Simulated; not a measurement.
`[CH3][Sb]([CH3])[OH]` at its PBE0-D4/def2-TZVP geometry, where that method's forces vanish. Total charge 0; spin multiplicity 1. Sb takes the def2 core potential.

```xyz
11

C     0.1736    1.3530    0.9369
Sb   -1.0142   -0.3548    0.4189
C    -0.2208   -0.4780   -1.5688
O     0.2974   -1.6435    1.1544
H    -0.1083    2.2072    0.3179
H     1.2209    1.1024    0.7632
H     0.0290    1.6095    1.9863
H    -0.6102   -1.3601   -2.0770
H    -0.4951    0.4127   -2.1376
H     0.8654   -0.5482   -1.4963
H    -0.1378   -2.3002    1.7022
```

Problem. What forces (eV/Å) does PBE-D4/def2-TZVPP give on these atoms? (Estimate.)

Solution. Computed: 
```
C1   0.068  0.097  0.022
Sb2 -0.729  0.114  0.031
C3   0.047  0.000 -0.110
O4   0.646 -0.055 -0.061
H5  -0.047  0.159 -0.116
H6   0.202 -0.041 -0.034
H7  -0.030  0.045  0.196
H8  -0.075 -0.165 -0.092
H9  -0.046  0.166 -0.107
H10  0.209 -0.011  0.008
H11 -0.245 -0.310  0.265
```

Wall-clock times of runs on this molecule (11 atoms): PBE-D4/def2-TZVPP single point, 2 s; PBE0-D4/def2-TZVPP single point, 2.1 s; PBE0-D4/def2-TZVP relaxation, 21 s. They ran on 4 threads of Arm Neoverse V2. The hosts were shared with other jobs. The program was a development build.
